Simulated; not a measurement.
LaCp2(fmdMe) (C₁₃H₁₇LaN₂), relaxed as a singlet with RKS r2SCAN-D4/def2-SVP, starting from the GFN2-xTB geometry. Force threshold 0.03 eV/Å.

In the def2 sets La takes a core potential; there is no spin–orbit coupling. The relaxation made no stability test and no search for a lower SCF solution.

Start:

```tsv
atom	x (Å)	y (Å)	z (Å)
La1	0.364	-0.003	-0.150
C2	-0.679	0.079	-2.650
C3	-0.003	-1.160	-2.569
C4	1.385	-0.896	-2.482
C5	1.565	0.507	-2.507
C6	0.289	1.110	-2.604
H7	-1.736	0.212	-2.844
H8	-0.453	-2.135	-2.712
H9	2.173	-1.636	-2.556
H10	2.515	1.020	-2.601
H11	0.099	2.162	-2.786
C12	1.403	-0.219	2.344
C13	1.733	1.087	1.914
C14	2.666	0.977	0.856
C15	2.914	-0.398	0.634
C16	2.125	-1.138	1.547
H17	0.805	-0.466	3.212
H18	1.445	2.006	2.410
H19	3.221	1.797	0.416
H20	3.687	-0.805	-0.006
H21	2.197	-2.205	1.723
N22	-1.571	1.142	0.611
C23	-2.283	2.376	0.873
C24	-2.173	0.008	0.895
N25	-1.554	-1.131	0.674
C26	-2.252	-2.359	0.994
H27	-1.732	2.982	1.599
H28	-3.288	2.190	1.270
H29	-2.377	2.958	-0.049
H30	-3.192	0.012	1.316
H31	-2.387	-2.962	0.090
H32	-3.239	-2.166	1.431
H33	-1.667	-2.948	1.707
```

Estimate the energy that the relaxation releases and the steps that it takes.

18.2 kcal/mol, in 6 steps; 33 s on 2 threads of AMD EPYC 7R13 on a shared host and a share (18 GiB) of an NVIDIA H100 80GB HBM3. No frequencies were taken in this run, so the end may be a saddle point.

Does the start keep its bonding?

By distances, no bond broke or formed. The bond that changes most is La1–C6, from 2.70 to 2.85 Å (atoms count from 1).

Predict the relaxed structure.


| atom | x (Å) | y (Å) | z (Å) |
| --- | --- | --- | --- |
| La1 | 0.424 | -0.006 | -0.177 |
| C2 | -0.679 | 0.085 | -2.807 |
| C3 | -0.004 | -1.163 | -2.745 |
| C4 | 1.393 | -0.906 | -2.687 |
| C5 | 1.582 | 0.502 | -2.718 |
| C6 | 0.301 | 1.114 | -2.791 |
| H7 | -1.759 | 0.228 | -2.869 |
| H8 | -0.477 | -2.147 | -2.766 |
| H9 | 2.186 | -1.658 | -2.666 |
| H10 | 2.544 | 1.019 | -2.719 |
| H11 | 0.104 | 2.186 | -2.858 |
| C12 | 1.508 | -0.223 | 2.454 |
| C13 | 1.846 | 1.090 | 2.036 |
| C14 | 2.809 | 0.988 | 0.995 |
| C15 | 3.071 | -0.391 | 0.774 |
| C16 | 2.265 | -1.139 | 1.674 |
| H17 | 0.802 | -0.484 | 3.244 |
| H18 | 1.452 | 2.017 | 2.459 |
| H19 | 3.298 | 1.821 | 0.484 |
| H20 | 3.788 | -0.800 | 0.059 |
| H21 | 2.256 | -2.227 | 1.775 |
| N22 | -1.655 | 1.159 | 0.641 |
| C23 | -2.357 | 2.390 | 0.898 |
| C24 | -2.246 | 0.007 | 0.927 |
| N25 | -1.637 | -1.151 | 0.713 |
| C26 | -2.325 | -2.374 | 1.035 |
| H27 | -1.815 | 3.023 | 1.624 |
| H28 | -3.372 | 2.213 | 1.307 |
| H29 | -2.472 | 2.990 | -0.023 |
| H30 | -3.278 | 0.013 | 1.356 |
| H31 | -2.469 | -3.007 | 0.139 |
| H32 | -3.326 | -2.187 | 1.471 |
| H33 | -1.756 | -2.979 | 1.763 |
Bond lengths: 10 × C–C 1.42 Å; 10 × C–La 2.84 to 2.85 Å; 4 × C–N 1.33 to 1.44 Å; 2 × La–N 2.52 Å; 17 × C–H 1.09 to 1.12 Å.
